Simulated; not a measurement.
Reaction (substitution at a C–O bond): `FC(F)(F)C1=CC(C(F)(F)F)=[O+][Al-]([F])([Cl])[O]1` + `CB(O)F` → `C[B-]1(F)OC(C(F)(F)F)=CC(C(F)(F)F)=[O+]1` + `[OH][Al]([F])[Cl]`

Isolated molecules relaxed with PBE0-D4/def2-TZVP; ΔE leaves out vibrations. CCSD(T)/CBS is the MP2 limit (def2-TZVPP, def2-QZVPP) plus CCSD(T) − MP2 in def2-TZVPP, frozen cores. This one scheme is used for every species. DFT in def2-TZVPP. HSE06 is defined as in plane-wave codes. Each species was taken in one conformer, which may not be the lowest.

`FC(F)(F)C1=CC(C(F)(F)F)=[O+][Al-]([F])([Cl])[O]1`:

```xyz
17

F    -3.307    1.280    0.400
C    -2.455    0.872   -0.518
F    -3.000   -0.139   -1.195
F    -2.232    1.870   -1.375
C    -1.124    0.420    0.106
C    -0.129   -0.032   -0.749
C     1.083   -0.471   -0.238
C     2.139   -0.980   -1.233
F     3.235   -1.373   -0.618
F     2.450   -0.009   -2.093
F     1.643   -2.004   -1.929
O     1.415   -0.497    0.978
Al    0.397    0.065    2.379
F     0.020   -1.229    3.314
Cl    1.221    1.782    3.222
O    -1.050    0.498    1.362
H    -0.304   -0.054   -1.815
```

`CB(O)F`:

```xyz
8

C    -0.749   -0.590   -0.365
B     0.361    0.242    0.346
O     1.143    1.120   -0.323
F     0.564    0.096    1.666
H    -1.723   -0.389    0.091
H    -0.812   -0.377   -1.432
H    -0.565   -1.660   -0.230
H     1.782    1.559    0.247
```

`C[B-]1(F)OC(C(F)(F)F)=CC(C(F)(F)F)=[O+]1`:

Cartesian coordinates in Å:
```
C 2.089 0.055 1.976
B 0.621 0.181 1.428
F -0.375 0.510 2.302
O 0.166 -1.146 0.761
C -0.638 -1.148 -0.212
C -1.174 -2.534 -0.572
F -1.792 -3.070 0.472
F -2.035 -2.469 -1.585
F -0.168 -3.328 -0.926
C -0.982 -0.030 -0.952
C -0.277 1.123 -0.656
C -0.394 2.371 -1.533
F 0.780 2.640 -2.095
F -0.762 3.412 -0.797
F -1.293 2.199 -2.499
O 0.545 1.240 0.294
H 2.411 1.000 2.421
H 2.807 -0.212 1.198
H 2.140 -0.710 2.755
H -1.668 -0.083 -1.780
```

`[OH][Al]([F])[Cl]`:

Cartesian coordinates in Å:
```
O -0.039 0.696 -1.096
Al 0.259 -0.067 0.365
F 1.627 0.313 1.174
Cl -1.033 -1.470 1.186
H -0.815 0.529 -1.629
```

(1) Is it downhill or uphill in electronic energy at CCSD(T)/CBS, and by how much? (Best estimate.)

(2) What do these levels give: HSE06-D4, PBE-QIDH, PBE, revPBE, BLYP, BHLYP, RPA@PBE/def2-TZVPP, MP2/def2-SVP, CCSD/def2-SVP, MP2/def2-TZVPP, SCS-MP2/def2-TZVPP, CCSD/def2-TZVPP? (Best estimate.)

Largest T1 diagnostic among the species: 0.015.

Answers

(1) Computed: Uphill: ΔE = +1.29 eV.

(2) Computed: HSE06-D4 1.32, PBE-QIDH 1.30, PBE 1.26, revPBE 1.29, BLYP 1.35, BHLYP 1.44, RPA@PBE/def2-TZVPP 1.24, MP2/def2-SVP 1.41, CCSD/def2-SVP 1.47, MP2/def2-TZVPP 1.22, SCS-MP2/def2-TZVPP 1.27, CCSD/def2-TZVPP 1.30 eV.

In def2-TZVPP, CCSD(T) changes the Hartree–Fock value by −0.34 eV (the triples alone add −0.05 eV) and MP2 changes it by −0.38 eV. From PBE to PBE0 (25 % exact exchange), in def2-TZVPP and without D4, ΔE moves by +0.06 eV. At CCSD(T), def2-SVP lies +0.15 eV from the extrapolated value and def2-TZVPP −0.03 eV.

Wall-clock times of runs on species here (5 to 20 atoms): CCSD(T)/def2-QZVPP single point, 3 s on one NVIDIA H100 GPU, with 2 threads; HSE06-D4/def2-TZVPP single point, 4 s on 2 threads; CCSD(T)/def2-SVP single point (4 runs), 1 to 9.5 s each on 2 to 11 threads, plus one NVIDIA H100 GPU for 2 of the runs; MP2/def2-QZVPP single point (3 runs), 11 to 23 s each on 2 to 11 threads, plus one NVIDIA H100 GPU for 2 of the runs; PBE0-D4/def2-TZVP vibrational analysis (2 runs), 35 s to 2.2 min each on 2 threads; CCSD(T)/def2-TZVPP single point (4 runs), 1.7 s to 1.9 min each on 2 to 11 threads, plus one NVIDIA H100 GPU for 3 of the runs. The processor was AMD EPYC 7R13 (where recorded). Some hosts and some GPUs were shared, so the times are rough. The program was a development build.
